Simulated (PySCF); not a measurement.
A series of related molecules.

All values: PBE0/pcSseg-1 (PySCF) at GFN2-xTB geometries, gas phase, one conformer each.

(1) Rank by dipole moment, lowest first.
A. `[CH3:1]/[CH:2]=[N:3]/[C:4]1=[CH:5][CH2:6][S:7](=[O:8])(=[O:9])[CH2:10]1` with C2–N3–C4–C5 -50°, C4–C5–C6–S7 20°, C5–C6–S7–O8 -142°, C6–S7–C10–C4 28°, N3–C4–C10–S7 150°
B. `[CH2:1]=[N:2][C:3]1=[C:4]([CH3:5])[CH2:6][S:7](=[O:8])(=[O:9])[CH2:10]1` with C1–N2–C3–C4 -175°, C3–C4–C6–S7 22°, C4–C6–S7–O8 85°, C6–S7–C10–C3 28°, N2–C3–C10–S7 157°
C. `[CH2:1]=[N:2][C:3]1=[CH:4][CH2:5][CH2:6][S:7](=[O:8])(=[O:9])[CH2:10]1` with C1–N2–C3–C4 50°, C3–C4–C5–C6 -26°, C4–C5–C6–S7 58°, C5–C6–S7–O8 51°, C6–S7–C10–C3 41°
D. `[CH2:1]=[N:2][CH2:3][C:4]1=[CH:5][CH2:6][S:7](=[O:8])(=[O:9])[CH2:10]1` with C1–N2–C3–C4 118°, N2–C3–C4–C5 -121°, C4–C5–C6–S7 -20°, C5–C6–S7–O8 141°, C6–S7–C10–C4 -26°, C3–C4–C10–S7 -157°
E. `[CH2:1]=[N:2][C:3]1=[CH:4][S:5][CH2:6][S:7](=[O:8])(=[O:9])[CH2:10]1` with C1–N2–C3–C4 -48°, C3–C4–S5–C6 -57°, C4–S5–C6–S7 44°, S5–C6–S7–O8 121°, C6–S7–C10–C3 -60°
F. `[CH2:1]=[N:2][C:3]1=[CH:4][CH2:5][S:6](=[O:7])(=[O:8])[O:9][CH2:10]1` with C1–N2–C3–C4 -51°, C3–C4–C5–S6 -19°, C4–C5–S6–O7 -65°, C5–S6–O9–C10 -70°, S6–O9–C10–C3 56°

(2) Rank by HOMO energy, lowest first.
A. `C=NC1=CCOS(=O)(=O)C1`
B. `C=NC1=COCS(=O)(=O)C1`
C. `C=N[C@@H]1CCS(=O)(=O)C1`
D. `C=NCC1=CCS(=O)(=O)C1`
E. `C=NC1=CSCS(=O)(=O)C1`
F. `C=NC1=CCCS(=O)(=O)C1`

(3) Rank by the highest Hirshfeld charge on any atom, highest value first.
A. `C1[C@H](CS(C1)(=O)=O)N=C`
B. `C=NC1=COCS(=O)(=O)C1`
C. `C=NC1=CCOS(=O)(=O)C1`

Answers

(1) E (3.66 D), B (4.33 D), C (5.14 D), F (5.37 D), D (6.00 D), A (6.51 D).

(2) C (-7.95 eV), D (-7.69 eV), A (-7.27 eV), F (-7.11 eV), E (-6.97 eV), B (-6.79 eV).

(3) C (+0.553 e), A (+0.521 e), B (+0.506 e).

All values together:

```json
{"SMILES": "C=NC1=C(C)CS(=O)(=O)C1", "formula": "C6H9NO2S", "μ (D)": "4.33", "HOMO (eV)": "-7.34", "LUMO (eV)": "-1.70", "lowest IAO charge (e)": "-0.888 (O)", "highest IAO charge (e)": "+1.993 (S)", "lowest Hirshfeld charge (e)": "-0.327 (O)", "highest Hirshfeld charge (e)": "+0.521 (S)"}
{"SMILES": "C=NC1=CCOS(=O)(=O)C1", "formula": "C5H7NO3S", "μ (D)": "5.39", "HOMO (eV)": "-7.27", "LUMO (eV)": "-1.53", "lowest IAO charge (e)": "-0.875 (O)", "highest IAO charge (e)": "+2.170 (S)", "lowest Hirshfeld charge (e)": "-0.304 (O)", "highest Hirshfeld charge (e)": "+0.553 (S)"}
{"SMILES": "C=NC1=CSCS(=O)(=O)C1", "formula": "C5H7NO2S2", "μ (D)": "3.66", "HOMO (eV)": "-6.97", "LUMO (eV)": "-1.76", "lowest IAO charge (e)": "-0.892 (O)", "highest IAO charge (e)": "+1.974 (S)", "lowest Hirshfeld charge (e)": "-0.322 (O)", "highest Hirshfeld charge (e)": "+0.513 (S)"}
{"SMILES": "C=N[C@@H]1CCS(=O)(=O)C1", "formula": "C5H9NO2S", "μ (D)": "5.45", "HOMO (eV)": "-7.95", "LUMO (eV)": "-0.85", "lowest IAO charge (e)": "-0.897 (O)", "highest IAO charge (e)": "+1.972 (S)", "lowest Hirshfeld charge (e)": "-0.331 (O)", "highest Hirshfeld charge (e)": "+0.521 (S)"}
{"SMILES": "C=NC1=CCS(=O)(=O)CC1", "formula": "C6H9NO2S", "μ (D)": "5.77", "HOMO (eV)": "-7.04", "LUMO (eV)": "-1.68", "lowest IAO charge (e)": "-0.904 (O)", "highest IAO charge (e)": "+1.966 (S)", "lowest Hirshfeld charge (e)": "-0.335 (O)", "highest Hirshfeld charge (e)": "+0.516 (S)"}
{"SMILES": "C=NC1=CCCS(=O)(=O)C1", "formula": "C6H9NO2S", "μ (D)": "5.14", "HOMO (eV)": "-7.11", "LUMO (eV)": "-1.34", "lowest IAO charge (e)": "-0.898 (O)", "highest IAO charge (e)": "+1.993 (S)", "lowest Hirshfeld charge (e)": "-0.331 (O)", "highest Hirshfeld charge (e)": "+0.519 (S)"}
{"SMILES": "C=NCC1=CCS(=O)(=O)C1", "formula": "C6H9NO2S", "μ (D)": "6.00", "HOMO (eV)": "-7.69", "LUMO (eV)": "-0.85", "lowest IAO charge (e)": "-0.890 (O)", "highest IAO charge (e)": "+1.983 (S)", "lowest Hirshfeld charge (e)": "-0.330 (O)", "highest Hirshfeld charge (e)": "+0.522 (S)"}
{"SMILES": "C/C=N/C1=CCS(=O)(=O)C1", "formula": "C6H9NO2S", "μ (D)": "6.51", "HOMO (eV)": "-7.10", "LUMO (eV)": "-1.37", "lowest IAO charge (e)": "-0.888 (O)", "highest IAO charge (e)": "+1.981 (S)", "lowest Hirshfeld charge (e)": "-0.328 (O)", "highest Hirshfeld charge (e)": "+0.523 (S)"}
{"SMILES": "C=NC1=CCS(=O)(=O)OC1", "formula": "C5H7NO3S", "μ (D)": "5.37", "HOMO (eV)": "-7.34", "LUMO (eV)": "-1.61", "lowest IAO charge (e)": "-0.875 (O)", "highest IAO charge (e)": "+2.165 (S)", "lowest Hirshfeld charge (e)": "-0.302 (O)", "highest Hirshfeld charge (e)": "+0.553 (S)"}
{"SMILES": "C=NC1=COCS(=O)(=O)C1", "formula": "C5H7NO3S", "μ (D)": "4.23", "HOMO (eV)": "-6.79", "LUMO (eV)": "-1.40", "lowest IAO charge (e)": "-0.894 (O)", "highest IAO charge (e)": "+1.979 (S)", "lowest Hirshfeld charge (e)": "-0.324 (O)", "highest Hirshfeld charge (e)": "+0.506 (S)"}
{"SMILES": "C=NC1=CCS(=O)(=O)CO1", "formula": "C5H7NO3S", "μ (D)": "3.75", "HOMO (eV)": "-7.20", "LUMO (eV)": "-1.61", "lowest IAO charge (e)": "-0.897 (O)", "highest IAO charge (e)": "+1.974 (S)", "lowest Hirshfeld charge (e)": "-0.326 (O)", "highest Hirshfeld charge (e)": "+0.505 (S)"}
```

Conformers: `[CH2:1]=[N:2][C:3]1=[C:4]([CH3:5])[CH2:6][S:7](=[O:8])(=[O:9])[CH2:10]1` with C1–N2–C3–C4 -175°, C3–C4–C6–S7 22°, C4–C6–S7–O8 85°, C6–S7–C10–C3 28°, N2–C3–C10–S7 157°; `[CH2:1]=[N:2][C:3]1=[CH:4][CH2:5][O:6][S:7](=[O:8])(=[O:9])[CH2:10]1` with C1–N2–C3–C4 50°, C3–C4–C5–O6 -11°, C4–C5–O6–S7 51°, C5–O6–S7–O8 176°, O6–S7–C10–C3 53°; `[CH2:1]=[N:2][C:3]1=[CH:4][S:5][CH2:6][S:7](=[O:8])(=[O:9])[CH2:10]1` with C1–N2–C3–C4 -48°, C3–C4–S5–C6 -57°, C4–S5–C6–S7 44°, S5–C6–S7–O8 121°, C6–S7–C10–C3 -60°; `[CH2:1]=[N:2][C@@H:3]1[CH2:4][CH2:5][S:6](=[O:7])(=[O:8])[CH2:9]1` with C1–N2–C3–C4 -124°, N2–C3–C4–C5 -171°, C3–C4–C5–S6 35°, C4–C5–S6–O7 -123°, C5–S6–C9–C3 -19°; `[CH2:1]=[N:2][C:3]1=[CH:4][CH2:5][S:6](=[O:7])(=[O:8])[CH2:9][CH2:10]1` with C1–N2–C3–C4 46°, C3–C4–C5–S6 -51°, C4–C5–S6–O7 -76°, C5–S6–C9–C10 11°, S6–C9–C10–C3 -58°; `[CH2:1]=[N:2][C:3]1=[CH:4][CH2:5][CH2:6][S:7](=[O:8])(=[O:9])[CH2:10]1` with C1–N2–C3–C4 50°, C3–C4–C5–C6 -26°, C4–C5–C6–S7 58°, C5–C6–S7–O8 51°, C6–S7–C10–C3 41°; `[CH2:1]=[N:2][CH2:3][C:4]1=[CH:5][CH2:6][S:7](=[O:8])(=[O:9])[CH2:10]1` with C1–N2–C3–C4 118°, N2–C3–C4–C5 -121°, C4–C5–C6–S7 -20°, C5–C6–S7–O8 141°, C6–S7–C10–C4 -26°, C3–C4–C10–S7 -157°; `[CH3:1]/[CH:2]=[N:3]/[C:4]1=[CH:5][CH2:6][S:7](=[O:8])(=[O:9])[CH2:10]1` with C2–N3–C4–C5 -50°, C4–C5–C6–S7 20°, C5–C6–S7–O8 -142°, C6–S7–C10–C4 28°, N3–C4–C10–S7 150°; `[CH2:1]=[N:2][C:3]1=[CH:4][CH2:5][S:6](=[O:7])(=[O:8])[O:9][CH2:10]1` with C1–N2–C3–C4 -51°, C3–C4–C5–S6 -19°, C4–C5–S6–O7 -65°, C5–S6–O9–C10 -70°, S6–O9–C10–C3 56°; `[CH2:1]=[N:2][C:3]1=[CH:4][O:5][CH2:6][S:7](=[O:8])(=[O:9])[CH2:10]1` with C1–N2–C3–C4 -41°, C3–C4–O5–C6 7°, C4–O5–C6–S7 -41°, O5–C6–S7–O8 175°, C6–S7–C10–C3 -47°; `[CH2:1]=[N:2][C:3]1=[CH:4][CH2:5][S:6](=[O:7])(=[O:8])[CH2:9][O:10]1` with C1–N2–C3–C4 -167°, C3–C4–C5–S6 -8°, C4–C5–S6–O7 151°, C5–S6–C9–O10 -61°, S6–C9–O10–C3 54°.

Timing: 11 timed runs behind this (PBE0/pcSseg-1 NMR shielding; inputs of 17 to 19 atoms) needed 39 to 57 s of wall time each (median 46 s), on one thread of Intel Xeon Platinum 8375C. The hosts were shared, so the times are rough.
